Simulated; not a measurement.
Sb2+, configuration [Kr] 4d10 5s2 5p1. Method: scalar-relativistic Kohn-Sham, PBEsol, spin-unpolarised, spherical densities, point nucleus; computed with a radial shooting solver on a logarithmic mesh with Libxc functionals.

Radial electron density D(r) = 4 pi r^2 rho(r):

```
   r/bohr * D(r) (the largest magnitude, 83.9, reaches the edge; | marks zero)
 0.001309 | *
 0.001732 |  *
 0.002309 |    *
  0.00308 |      *
 0.004108 |          *
 0.005436 |               *
  0.00725 |                      *
  0.00967 |                              *
   0.0129 |                                     *
  0.01707 |                                          *
  0.02276 |                                          *
  0.03036 |                                      *
  0.04049 |                                     *
  0.05357 |                                         *
  0.07145 |                                                   *
   0.0953 |                                                      *
   0.1271 |                                             *
   0.1682 |                                      *
   0.2243 |                                           *
   0.2992 |                                          *
    0.399 |                        *
    0.528 |             *
   0.7042 |               *
   0.9392 |             *
    1.253 |      *
    1.657 |  *
    2.211 |*
    2.948 |*
    3.933 *
    5.203 *
     6.94 *
```

D(r) has 4 maxima, at r = 0.0199, 0.0880, 0.257, 0.751 bohr, and minima at 0.0389, 0.168, 0.550 bohr, inside which lie 1.99, 11.17, 28.99 electrons.

The calculation behind this took 0.17 s of wall time on one thread (processor not recorded).
